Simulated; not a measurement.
Program: an electronic-structure code.

The input (input.yaml):

```yaml
crystal:
  periodic: [false, false, false]
  atoms:
    - { symbol: B, position_ang: [-0.034213, -0.187903, 0.238195] }
    - { symbol: Cl, position_ang: [0.218648, 0.576214, 1.876169] }
    - { symbol: Cl, position_ang: [1.205174, 0.224218, -0.994503] }
    - { symbol: Cl, position_ang: [-1.74579, -0.059589, -0.389913] }
    - { symbol: O, position_ang: [0.140061, -1.71102, 0.575418] }
    - { symbol: Si, position_ang: [-0.741265, -2.940175, -0.307127] }
    - { symbol: H, position_ang: [0.004644, -4.178986, 0.09653] }
    - { symbol: H, position_ang: [-2.16433, -3.006685, 0.145232] }
    - { symbol: H, position_ang: [-0.532814, -2.587619, -1.740477] }
    - { symbol: H, position_ang: [0.310285, -1.751956, 1.548877] }
basis:
  gaussian: { orbitals: def2-SVP }
hamiltonian:
  xc: lda
neb:
  order_check: false
  images: 5
  f_tol: 0.05
  max_iterations: 8
  final_atoms:
    - { symbol: B, position_ang: [-0.10169071, -0.22209947, -0.68914569] }
    - { symbol: Cl, position_ang: [0.27290257, -1.42489295, 2.82576377] }
    - { symbol: Cl, position_ang: [0.98210623, 1.12706973, -0.51217336] }
    - { symbol: Cl, position_ang: [-1.61692387, -0.03948526, -1.55668909] }
    - { symbol: O, position_ang: [0.21731048, -1.40814664, -0.14045099] }
    - { symbol: Si, position_ang: [-0.76551063, -2.81743146, -0.11443037] }
    - { symbol: H, position_ang: [0.04197002, -3.8196543, 0.64639082] }
    - { symbol: H, position_ang: [-2.06745643, -2.50384276, 0.55486633] }
    - { symbol: H, position_ang: [-0.96659122, -3.24399045, -1.53839103] }
    - { symbol: H, position_ang: [0.66428356, -1.27102744, 1.57266061] }
  initial_path:
    images:
      - { positions_ang: [[-0.034213, -0.187903, 0.238195], [0.218648, 0.576214, 1.876169], [1.205174, 0.224218, -0.994503], [-1.74579, -0.059589, -0.389913], [0.140061, -1.71102, 0.575418], [-0.741265, -2.940175, -0.307127], [0.004644, -4.178986, 0.09653], [-2.16433, -3.006685, 0.145232], [-0.532814, -2.587619, -1.740477], [0.310285, -1.751956, 1.548877]] }
      - { positions_ang: [[-0.02384666, -0.12478728, 0.16292741], [0.1601316, 0.37551454, 1.99135933], [1.33274486, 0.15422403, -0.98000298], [-1.70819618, -0.03584175, -0.55449655], [0.12021602, -1.68276056, 0.56023475], [-0.72887118, -2.93151797, -0.27484139], [0.06985356, -4.13864975, -0.03059557], [-2.07108116, -3.09712577, 0.28613664], [-0.72546173, -2.56761535, -1.67971251], [0.23491087, -1.57494116, 1.56739186]] }
      - { positions_ang: [[-0.01348032, -0.06167155, 0.08765983], [0.1016152, 0.17481508, 2.10654967], [1.46031571, 0.08423007, -0.96550296], [-1.67060236, -0.0120945, -0.7190801], [0.10037103, -1.65450112, 0.5450515], [-0.71647735, -2.92286093, -0.24255578], [0.13506313, -4.0983135, -0.15772113], [-1.97783232, -3.18756653, 0.42704127], [-0.91810946, -2.54761169, -1.61894802], [0.15953673, -1.39792632, 1.58590673]] }
      - { positions_ang: [[-0.00311398, 0.00144417, 0.01239224], [0.0430988, -0.02588438, 2.22174], [1.58788657, 0.0142361, -0.95100293], [-1.63300854, 0.01165275, -0.88366365], [0.08052605, -1.62624168, 0.52986825], [-0.70408353, -2.9142039, -0.21027017], [0.20027269, -4.05797725, -0.2848467], [-1.88458348, -3.2780073, 0.56794591], [-1.11075718, -2.52760804, -1.55818354], [0.0841626, -1.22091148, 1.60442159]] }
      - { positions_ang: [[-0.03597289, -0.07307038, -0.22145374], [0.11970005, -0.49222057, 2.42308126], [1.38595979, 0.38518065, -0.80472641], [-1.62764698, -0.00539325, -1.10800546], [0.12612086, -1.55354334, 0.3064285], [-0.72455923, -2.88194642, -0.17832357], [0.14750514, -3.97853626, 0.02556581], [-1.94554113, -3.01995245, 0.56358605], [-1.06270186, -2.76640218, -1.55158603], [0.27753625, -1.2376168, 1.5938346]] }
      - { positions_ang: [[-0.0688318, -0.14758492, -0.45529972], [0.19630131, -0.95855676, 2.62442252], [1.18403301, 0.75612519, -0.65844988], [-1.62228543, -0.02243926, -1.33234727], [0.17171567, -1.48084499, 0.08298875], [-0.74503493, -2.84968894, -0.14637697], [0.09473758, -3.89909528, 0.33597832], [-2.00649878, -2.76189761, 0.55922619], [-1.01464654, -3.00519631, -1.54498853], [0.4709099, -1.25432212, 1.5832476]] }
      - { positions_ang: [[-0.10169071, -0.22209947, -0.68914569], [0.27290257, -1.42489295, 2.82576377], [0.98210623, 1.12706973, -0.51217336], [-1.61692387, -0.03948526, -1.55668909], [0.21731048, -1.40814664, -0.14045099], [-0.76551063, -2.81743146, -0.11443037], [0.04197002, -3.8196543, 0.64639082], [-2.06745643, -2.50384276, 0.55486633], [-0.96659122, -3.24399045, -1.53839103], [0.66428356, -1.27102744, 1.57266061]] }
  n_images: 5
```

Command:

```bash
$ dft run input.yaml --threads 4 --pin off --max-ram 5120MiB --backend cpu --events-out ev --progress --plain --runs-dir out
```

**Question.** What happens when this is run?

**Answer.** The program refused the input.

```
Error: YAML parse error: error: line 43 column 3: unknown field `n_images`, expected one of images, spring, climbing, order_check, relax_end_points, f_tol, exx_force_gate, max_iterations, max_displacement, density_extrapolation, optimiser, initial_path, freeze_fraction, magnetization_jump, magnetization_bend, levels_near_fermi, parallel_images, constraints, final_atoms
  --> <input>:43:3
   |
41 |       - { positions_ang: [[-0.0688318, -0.14758492, -0.45529972], […
42 |       - { positions_ang: [[-0.10169071, -0.22209947, -0.68914569], …
43 |   n_images: 5
   |   ^ unknown field `n_images`, expected one of images, spring, climbing, order_check, relax_end_points, f_tol, exx_force_gate, max_iterations, max_displacement, density_extrapolation, optimiser, initial_path, freeze_fraction, magnetization_jump, magnetization_bend, levels_near_fermi, parallel_images, constraints, final_atoms
```

The LDA/def2-SVP path search behind this (10 atoms in its input) lasted 0.02 s of wall time on 4 threads of Arm Neoverse V2. The host was shared with other jobs. The program was a development build.
